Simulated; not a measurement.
Born–Oppenheimer molecular dynamics of BFH$_{4}$O$_{2}$ (8 atoms, charge 0, multiplicity 1). It starts at the highest image of a converged band. Of that band: Neighbouring images differ by up to 2.1 eV, so the band resolves the path poorly. A vibrational analysis at the climbing image gives one clearly imaginary mode, 1470i cm⁻¹: a first-order saddle point.

Method: RKS CAM-B3LYP-D4/def2-SVP.

```json
{"ensemble": "NVE (velocity Verlet)", "time step": "0.5 fs", "steps asked": "200", "starting velocities drawn for": "300 K", "seed": "4132"}
```

Frames 2.5 fs apart, positions in Å, forces in eV/Å.

Velocities at 25 fs (Å/ps):

```
B -6.18 -18.52 -20.68
O -2.18 -6.03 6.70
H -12.69 27.54 24.07
O -1.93 3.28 1.45
H -21.67 31.39 29.57
F 6.18 -0.15 5.09
H 22.46 81.81 -43.53
H 26.73 104.26 -13.58
```

```xyz
8
Properties=species:S:1:pos:R:3:forces:R:3 time_fs=25 energy_less_start_eV=-1.660 T=2438
B -0.030 -0.328 0.269 0.27 2.80 0.62
O -0.109 -0.193 1.603 -0.01 -1.00 0.52
H -0.963 -0.274 2.016 -0.52 0.18 0.08
O 1.214 -0.423 -0.230 -0.51 -0.82 -1.72
H 1.059 -0.344 -1.195 0.81 -0.01 0.43
F -1.017 0.163 -0.519 -0.03 -1.12 0.06
H 0.757 2.974 -0.025 0.10 0.04 -0.55
H 0.621 2.905 0.707 -0.10 -0.08 0.55
8
Properties=species:S:1:pos:R:3:forces:R:3 time_fs=27.5 energy_less_start_eV=-1.317 T=2000
B -0.044 -0.366 0.223 0.56 2.89 4.60
O -0.115 -0.210 1.620 -1.22 -1.27 -0.65
H -0.993 -0.200 2.068 0.94 0.07 -0.87
O 1.209 -0.417 -0.228 -0.01 -1.24 -0.04
H 1.030 -0.263 -1.138 0.85 0.29 -1.99
F -1.002 0.161 -0.507 -1.11 -0.70 -1.04
H 0.811 3.178 -0.127 -0.19 -0.03 1.22
H 0.689 3.165 0.666 0.19 -0.01 -1.22
8
Properties=species:S:1:pos:R:3:forces:R:3 time_fs=30 energy_less_start_eV=-1.188 T=1832
B -0.056 -0.389 0.202 1.24 2.67 6.04
O -0.125 -0.232 1.634 -0.26 -1.35 -1.88
H -0.980 -0.122 2.074 0.09 -0.06 -0.54
O 1.203 -0.415 -0.228 -0.06 -0.80 -2.32
H 1.053 -0.170 -1.170 1.06 -0.23 0.43
F -0.991 0.157 -0.498 -2.07 -0.22 -1.74
H 0.858 3.381 -0.173 0.05 -0.03 -0.42
H 0.765 3.424 0.571 -0.05 0.00 0.42
8
Properties=species:S:1:pos:R:3:forces:R:3 time_fs=32.5 energy_less_start_eV=-1.254 T=1918
B -0.060 -0.396 0.213 1.60 2.67 5.28
O -0.136 -0.259 1.641 0.82 -1.52 -2.42
H -0.963 -0.045 2.050 -0.95 0.11 -0.01
O 1.197 -0.416 -0.236 0.25 -0.43 -2.74
H 1.136 -0.090 -1.186 0.53 -0.72 1.57
F -0.986 0.152 -0.494 -2.26 -0.09 -1.67
H 0.905 3.582 -0.240 0.06 -0.10 -0.70
H 0.839 3.685 0.494 -0.06 0.08 0.70
8
Properties=species:S:1:pos:R:3:forces:R:3 time_fs=35 energy_less_start_eV=-1.524 T=2265
B -0.056 -0.388 0.253 1.50 2.79 2.58
O -0.145 -0.292 1.641 -0.68 -0.83 -0.87
H -0.987 0.033 2.017 0.54 -0.41 -0.62
O 1.192 -0.419 -0.254 0.35 -1.27 0.47
H 1.251 -0.046 -1.126 -0.05 0.06 -0.70
F -0.988 0.146 -0.495 -1.64 -0.33 -0.86
H 0.956 3.779 -0.335 -0.07 0.26 1.20
H 0.911 3.947 0.448 0.07 -0.27 -1.20
8
Properties=species:S:1:pos:R:3:forces:R:3 time_fs=37.5 energy_less_start_eV=-1.651 T=2428
B -0.043 -0.365 0.307 1.30 2.65 -1.53
O -0.156 -0.327 1.636 -1.05 -0.29 0.91
H -0.987 0.090 1.953 0.69 -0.61 -0.39
O 1.188 -0.426 -0.270 0.23 -1.37 1.54
H 1.364 -0.001 -1.096 -0.40 0.19 -0.80
F -0.995 0.140 -0.500 -0.77 -0.57 0.27
H 1.003 3.988 -0.378 0.00 -0.08 -0.28
H 0.985 4.198 0.347 0.00 0.08 0.28
8
Properties=species:S:1:pos:R:3:forces:R:3 time_fs=40 energy_less_start_eV=-1.529 T=2273
B -0.023 -0.327 0.352 1.15 2.03 -5.20
O -0.171 -0.364 1.635 0.07 -0.65 2.13
H -0.957 0.115 1.870 -0.86 0.14 0.54
O 1.186 -0.439 -0.281 0.81 -0.12 0.12
H 1.451 0.048 -1.103 -1.15 -0.86 1.22
F -1.005 0.132 -0.503 -0.02 -0.53 1.18
H 1.050 4.191 -0.433 -0.02 -0.29 -0.77
H 1.060 4.453 0.260 0.01 0.29 0.77
8
Properties=species:S:1:pos:R:3:forces:R:3 time_fs=42.5 energy_less_start_eV=-1.513 T=2251
B 0.003 -0.278 0.370 0.61 0.98 -5.75
O -0.186 -0.404 1.642 -0.56 0.14 2.11
H -0.964 0.142 1.813 -0.33 -0.32 0.64
O 1.186 -0.452 -0.290 0.44 -0.46 1.45
H 1.475 0.055 -1.054 -0.69 -0.10 -0.03
F -1.014 0.122 -0.502 0.52 -0.24 1.58
H 1.096 4.384 -0.521 0.05 0.51 1.10
H 1.135 4.719 0.206 -0.06 -0.51 -1.10
8
Properties=species:S:1:pos:R:3:forces:R:3 time_fs=45 energy_less_start_eV=-1.559 T=2310
B 0.032 -0.224 0.357 -0.76 -0.50 -3.03
O -0.203 -0.442 1.656 -1.02 1.51 0.07
H -0.991 0.148 1.795 0.61 -1.11 0.52
O 1.188 -0.467 -0.295 0.21 -1.01 2.53
H 1.461 0.060 -1.010 0.10 0.92 -1.59
F -1.022 0.112 -0.497 0.86 0.19 1.49
H 1.145 4.599 -0.561 -0.02 -0.08 -0.15
H 1.207 4.962 0.102 0.02 0.07 0.15
8
Properties=species:S:1:pos:R:3:forces:R:3 time_fs=47.5 energy_less_start_eV=-1.496 T=2229
B 0.057 -0.173 0.327 -2.30 -1.97 0.21
O -0.223 -0.475 1.671 0.64 1.50 -2.21
H -0.991 0.096 1.809 -0.40 -0.40 0.67
O 1.191 -0.485 -0.291 1.58 1.07 -0.31
H 1.444 0.102 -1.038 -0.47 -0.84 0.56
F -1.028 0.102 -0.487 0.96 0.64 1.09
H 1.192 4.809 -0.608 -0.11 -0.50 -0.78
H 1.281 5.210 0.006 0.11 0.50 0.78
8
Properties=species:S:1:pos:R:3:forces:R:3 time_fs=50 energy_less_start_eV=-1.289 T=1963
B 0.069 -0.133 0.299 -2.94 -3.14 2.42
O -0.241 -0.503 1.677 1.82 1.45 -3.28
H -1.014 0.019 1.861 -0.97 0.10 0.56
O 1.200 -0.500 -0.287 1.47 1.65 -0.78
H 1.404 0.102 -1.046 -0.18 -1.07 0.58
F -1.030 0.094 -0.474 0.79 1.01 0.50
H 1.236 5.000 -0.687 0.18 0.71 0.93
H 1.359 5.478 -0.057 -0.18 -0.71 -0.93
8
Properties=species:S:1:pos:R:3:forces:R:3 time_fs=52.5 energy_less_start_eV=-1.199 T=1846
B 0.066 -0.110 0.283 -2.35 -3.98 3.51
O -0.253 -0.524 1.671 0.57 2.40 -2.80
H -1.080 -0.060 1.943 0.77 -0.72 -0.32
O 1.213 -0.508 -0.286 0.11 0.64 1.37
H 1.355 0.048 -1.031 0.55 0.39 -1.56
F -1.030 0.089 -0.459 0.34 1.27 -0.20
H 1.287 5.222 -0.725 -0.01 -0.03 -0.04
H 1.429 5.714 -0.161 0.01 0.02 0.03
```

Of the whole run (100 fs, mean temperature of the second half 2177 K): The conserved energy stayed within 0.26 meV per atom of its start (net change 0.2 meV per atom), so the integration is sound. The kinetic energy rose, since the run started high on the potential surface and went downhill. It ends in pieces (BFH2O2 + H2), so much of that is their flight and rotation, not heat. A run of 0.1 ps of so small a system gives no equilibrium averages. The orbitals stay closed-shell, which can raise the energy where a bond breaks towards radicals; this wasn't checked here.

Time of the run: 2.2 min on 2 threads of Intel(R) Xeon(R) 6975P-C (Granite Rapids), on a shared host, peak memory 0.19 GiB.
